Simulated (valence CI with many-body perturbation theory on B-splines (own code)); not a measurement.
Values are calculated unless marked as measured or tabulated.
Mt XLV: input, log and results

The program does CI of the valence electrons with many-body perturbation theory for a frozen closed Dirac-Fock core.

Command, and the settings that its task file holds:

```sh
python run_cv.py task.json out
```

```
atom Mt  Z=109  mass_number=277  rms_radius_fm=6.0196
core [Kr] 4d10 4f14
valence 5s5
avg = 1
basis = S
breit = 1
cap = 10000
capref = 1200
cscale = 1
de = 0.0
dress = 0
eps = 2e-08
extrap = 1
h = 0.27
hh = 1
l2 = 3
lcore = 6
maxit = 60
n2 = 5
natural = 1
nlev = 20
nno = [3, 3, 3, 2, 1]
nroot = 26
nsp = [3, 3, 2, 1, 0]
pt2 = 1
qed = 1
rpa = 1
s1 = 1
s2 = 1
s3 = 1
screen = 1
tol = 2e-05
whole = 1
```

Problem. What became of the run, and why?

Solution. It gave no result: a shell was given more electrons than it holds. The program said: "a valence shell holds more than 4l+2 electrons".
